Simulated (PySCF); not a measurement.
Isomers of C9H13F, mass 140.100 u with the commonest isotopes. Theory: PBE0/pcSseg-1 in PySCF (dipole) on a GFN2-xTB geometry, gas phase. One conformer each, none proved a minimum here; rigid rotors.

Problem. Order these by rotational constant A, smallest first.
A. `[CH3:1]/[C:2]1=[CH:3]/[C@@H:4]([F:5])[CH2:6]/[CH:7]=[CH:8]\[CH2:9][CH2:10]1` with C2–C3–C4–F5 165°, C3–C4–C6–C7 103°, C4–C6–C7–C8 -72°, C7–C8–C9–C10 73°
B. `[CH2:1]=[C:2]1[CH2:3][CH2:4][CH2:5][C@@H:6]([C:7](=[CH2:8])[F:9])[CH2:10]1` with C5–C6–C7–C8 -119°, C1–C2–C3–C4 -123°, C2–C3–C4–C5 -56°, C3–C4–C5–C6 59°, C4–C5–C6–C7 180°
C. `[CH2:1]=[CH:2][C@@H:3]1[CH2:4][C@@H:5]2[CH2:6][C@:7]2([CH2:8][F:9])[CH2:10]1` with C1–C2–C3–C4 -122°, C6–C7–C8–F9 152°, C2–C3–C4–C5 -152°, C3–C4–C5–C6 83°, C4–C5–C6–C7 -96°, C5–C6–C7–C8 -113°
D. `[CH3:1][CH2:2][C:3]1=[CH:4][CH:5]=[CH:6][C@@H:7]1[CH2:8][CH2:9][F:10]` with C1–C2–C3–C4 -121°, C6–C7–C8–C9 -57°, C7–C8–C9–F10 77°
E. `[CH2:1]=[CH:2][C@@:3]1([F:4])[CH2:5][CH2:6][CH2:7][CH2:8][C:9]1=[CH2:10]` with C1–C2–C3–F4 1°, C2–C3–C5–C6 73°, C3–C5–C6–C7 56°, C5–C6–C7–C8 -58°, C6–C7–C8–C9 57°

Solution. A (1529 MHz), E (1844 MHz), D (1907 MHz), C (2251 MHz), B (2357 MHz).

Problem. Order these by out-of-plane moment Σ m c² = (Ia + Ib − Ic)/2, smallest first.
A. `[CH2:1]=[CH:2][C@@:3]1([F:4])[CH2:5][CH2:6][CH2:7][CH2:8][C:9]1=[CH2:10]` with C1–C2–C3–F4 1°, C2–C3–C5–C6 73°, C3–C5–C6–C7 56°, C5–C6–C7–C8 -58°, C6–C7–C8–C9 57°
B. `[CH2:1]=[C:2]1[CH2:3][CH2:4][CH2:5][C@@H:6]([C:7](=[CH2:8])[F:9])[CH2:10]1` with C5–C6–C7–C8 -119°, C1–C2–C3–C4 -123°, C2–C3–C4–C5 -56°, C3–C4–C5–C6 59°, C4–C5–C6–C7 180°
C. `[CH2:1]=[CH:2][C@@H:3]1[CH2:4][C@@H:5]2[CH2:6][C@:7]2([CH2:8][F:9])[CH2:10]1` with C1–C2–C3–C4 -122°, C6–C7–C8–F9 152°, C2–C3–C4–C5 -152°, C3–C4–C5–C6 83°, C4–C5–C6–C7 -96°, C5–C6–C7–C8 -113°
D. `[CH3:1]/[C:2]1=[CH:3]/[C@@H:4]([F:5])[CH2:6]/[CH:7]=[CH:8]\[CH2:9][CH2:10]1` with C2–C3–C4–F5 165°, C3–C4–C6–C7 103°, C4–C6–C7–C8 -72°, C7–C8–C9–C10 73°
E. `[CH3:1][CH2:2][C:3]1=[CH:4][CH:5]=[CH:6][C@@H:7]1[CH2:8][CH2:9][F:10]` with C1–C2–C3–C4 -121°, C6–C7–C8–C9 -57°, C7–C8–C9–F10 77°

Solution. D (29.77 u·Å²), C (55.70 u·Å²), B (62.35 u·Å²), E (65.66 u·Å²), A (93.34 u·Å²).

Problem. Order these by dipole moment, smallest first.
A. `[CH2:1]=[CH:2][C@@:3]1([F:4])[CH2:5][CH2:6][CH2:7][CH2:8][C:9]1=[CH2:10]` with C1–C2–C3–F4 1°, C2–C3–C5–C6 73°, C3–C5–C6–C7 56°, C5–C6–C7–C8 -58°, C6–C7–C8–C9 57°
B. `[CH2:1]=[CH:2][C@@H:3]1[CH2:4][C@@H:5]2[CH2:6][C@:7]2([CH2:8][F:9])[CH2:10]1` with C1–C2–C3–C4 -122°, C6–C7–C8–F9 152°, C2–C3–C4–C5 -152°, C3–C4–C5–C6 83°, C4–C5–C6–C7 -96°, C5–C6–C7–C8 -113°
C. `[CH3:1]/[C:2]1=[CH:3]/[C@@H:4]([F:5])[CH2:6]/[CH:7]=[CH:8]\[CH2:9][CH2:10]1` with C2–C3–C4–F5 165°, C3–C4–C6–C7 103°, C4–C6–C7–C8 -72°, C7–C8–C9–C10 73°
D. `[CH2:1]=[C:2]1[CH2:3][CH2:4][CH2:5][C@@H:6]([C:7](=[CH2:8])[F:9])[CH2:10]1` with C5–C6–C7–C8 -119°, C1–C2–C3–C4 -123°, C2–C3–C4–C5 -56°, C3–C4–C5–C6 59°, C4–C5–C6–C7 180°

Solution. D (1.37 D), B (1.66 D), A (2.08 D), C (2.32 D).

```json
{"SMILES": "C=C[C@@H]1C[C@@H]2C[C@]2(CF)C1", "point group": "C1", "Ia (u·Å²)": "224.52", "Ib (u·Å²)": "577.99", "Ic (u·Å²)": "691.12", "κ": "-0.81", "μa (D)": "0.29", "μb (D)": "1.45", "μc (D)": "0.74"}
{"SMILES": "C=C[C@@]1(F)CCCCC1=C", "point group": "C1", "Ia (u·Å²)": "274.13", "Ib (u·Å²)": "419.91", "Ic (u·Å²)": "507.35", "κ": "-0.51", "μa (D)": "1.59", "μb (D)": "0.82", "μc (D)": "1.05"}
{"SMILES": "C/C1=C/[C@@H](F)C/C=C\\CC1", "point group": "C1", "Ia (u·Å²)": "330.55", "Ib (u·Å²)": "385.25", "Ic (u·Å²)": "656.28", "κ": "0.43", "μa (D)": "1.84", "μb (D)": "1.40", "μc (D)": "0.09"}
{"SMILES": "CCC1=CC=C[C@@H]1CCF", "point group": "C1", "Ia (u·Å²)": "265.07", "Ib (u·Å²)": "492.86", "Ic (u·Å²)": "626.61", "κ": "-0.60", "μa (D)": "1.66", "μb (D)": "1.37", "μc (D)": "0.04"}
{"SMILES": "C=C1CCC[C@@H](C(=C)F)C1", "point group": "C1", "Ia (u·Å²)": "214.40", "Ib (u·Å²)": "581.74", "Ic (u·Å²)": "671.43", "κ": "-0.86", "μa (D)": "0.72", "μb (D)": "0.38", "μc (D)": "1.11"}
```

Timing: 5 timed runs behind this (PBE0/pcSseg-1 NMR shielding; inputs of 23 atoms) took 38 s to 2 min of wall time each (median 64 s), on one thread of AMD EPYC 7R43 or Intel Xeon 6975P-C (where recorded). Some hosts were shared with other jobs, which can slow a run.
